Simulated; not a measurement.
Pa+, 90 electrons, occupied as [Rn] 5f2 7s2 (the NIST ground configuration).

All-electron calculation, scalar-relativistic Kohn-Sham, PBE, spin-polarised, spherical densities, finite nucleus; open shells are filled with parallel spins first (spin-orbit coupling, left out, can overturn this in heavy ions); Fermi nuclear charge, rms radius 5.6995 fm. Program: a radial shooting solver on a logarithmic mesh with Libxc functionals.

Energy parts (hartree):
total: -27190.4091
kinetic: 31795.1237
electron-nucleus: -68644.7061
Hartree: 10121.4580
exchange-correlation: -462.2847

Orbitals (lengths in bohr, moments of r in powers of bohr):
orbital	occ.	eigenvalue (hartree)	<r^2>	<r>
1s down	1	-4148.840	0.0002701	0.01388
1s up	1	-4148.840	0.0002701	0.01388
2s up	1	-772.7951	0.004041	0.05827
2s down	1	-772.7951	0.004041	0.05827
2p up	3	-644.9060	0.003591	0.05412
2p down	3	-644.9059	0.003591	0.05412
3s up	1	-194.5723	0.02588	0.1503
3s down	1	-194.5666	0.02588	0.1503
3p up	3	-158.9459	0.02762	0.1543
3p down	3	-158.9400	0.02762	0.1543
3d up	5	-127.4016	0.02299	0.1403
3d down	5	-127.3972	0.02299	0.1403
4s up	1	-49.40046	0.1199	0.3260
4s down	1	-49.39671	0.1199	0.3260
4p up	3	-37.74974	0.1395	0.3506
4p down	3	-37.74664	0.1395	0.3506
4d up	5	-25.80952	0.1526	0.3642
4d down	5	-25.80620	0.1526	0.3642
4f up	7	-13.08901	0.1539	0.3622
4f down	7	-13.08363	0.1538	0.3622
5s up	1	-11.08497	0.5206	0.6826
5s down	1	-11.06577	0.5197	0.6820
5p up	3	-7.51417	0.6626	0.7685
5p down	3	-7.48762	0.6610	0.7676
5d up	5	-3.70401	0.9356	0.9076
5d down	5	-3.66864	0.9325	0.9060
6s up	1	-1.96218	2.530	1.506
6s down	1	-1.92019	2.546	1.510
6p up	3	-1.10172	3.819	1.844
6p down	3	-1.06786	3.874	1.856
5f up	2	-0.36676	2.943	1.539
7s up	1	-0.36130	15.62	3.740
7s down	1	-0.35310	16.01	3.787
5f down	0	-0.32830	3.095	1.570

The highest occupied level is 7s down at -9.608 eV. The density falls to 0.001 e/bohr^3 at r = 5.03 bohr. For comparison, the ionisation energy in NIST's Atomic Spectra Database is 11.9 eV (semi-empirical). In exact Kohn-Sham theory the highest level is minus the ionisation energy, but local and semilocal functionals leave it too shallow, through self-interaction and a potential that decays too fast; potentials with the right tail come closer. The electron density at the nucleus is 6.298e+06 e/bohr^3 (large components only). The spin density at the nucleus is 0.23 e/bohr^3 (1s 0.03, 2s -0.35, 3s -3.34, 4s 3.31, 5s -16.13, 6s 10.17, 7s 6.54). Spin moment in Bohr magnetons: 2. Summed over all electrons, <r^2> = 85.25 bohr^2, which gives a Langevin (diamagnetic) susceptibility term of -67.5 x 10^-6 cm^3/mol.

The calculation behind this took 0.38 s (wall time) on one thread (processor not recorded).
